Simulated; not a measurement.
RuCp(CO)2Et (C₉H₁₀O₂Ru). The state is a singlet with charge 0. Geometry PBE-D4/def2-SVP; atoms count from 1.

```xyz
22

Ru    0.194   -0.594    0.396
C    -1.613    0.329   -0.700
C    -1.690    0.690    0.681
C    -1.846   -0.526    1.447
C    -1.850   -1.623    0.536
C    -1.696   -1.096   -0.803
H    -1.485    1.024   -1.538
H    -1.669    1.710    1.084
H    -1.952   -0.591    2.537
H    -1.958   -2.682    0.800
H    -1.684   -1.679   -1.730
C     1.255   -2.086    0.144
O     1.890   -3.054   -0.004
C     1.311    0.001    1.744
O     1.991    0.376    2.616
C     1.438    0.456   -1.018
C     1.457    1.968   -0.834
H     1.026    0.176   -2.010
H     2.471    0.058   -0.981
H     2.046    2.462   -1.641
H     0.442    2.416   -0.855
H     1.920    2.266    0.130
```

In the def2 sets Ru takes a core potential; there is no spin–orbit coupling. Single mean-field runs in def2-TZVP are fitted with def2-universal-jkfit.

Q: Estimate the Mulliken populations from the PBE0/def2-TZVP orbitals of the program.

A: 
```
atom  charge (e)  d electrons
 Ru1        0.56         6.57
  C2       -0.14            –
  C3       -0.18            –
  C4       -0.16            –
  C5       -0.17            –
  C6       -0.17            –
  H7        0.15            –
  H8        0.16            –
  H9        0.15            –
 H10        0.15            –
 H11        0.15            –
 C12       -0.03            –
 O13       -0.16            –
 C14       -0.04            –
 O15       -0.16            –
 C16       -0.36            –
 C17       -0.36            –
 H18        0.12            –
 H19        0.12            –
 H20        0.12            –
 H21        0.11            –
 H22        0.13            –
```
Mulliken values depend strongly on the basis.

Q: And the Mayer bond orders between heavy atoms (over 0.3)?

A: Ru1–C2 0.30 (2.31 Å); Ru1–C3 0.38 (2.30 Å); Ru1–C4 0.35 (2.30 Å); Ru1–C5 0.35 (2.29 Å); Ru1–C6 0.37 (2.29 Å); Ru1–C12 1.16 (1.85 Å); Ru1–C14 1.18 (1.85 Å); Ru1–C16 0.84 (2.16 Å); C2–C3 1.28 (1.43 Å); C2–C6 1.28 (1.43 Å); C3–C4 1.19 (1.45 Å); C4–C5 1.33 (1.43 Å); C5–C6 1.19 (1.45 Å); C12–O13 2.19 (1.17 Å); C14–O15 2.18 (1.17 Å); C16–C17 1.00 (1.52 Å).
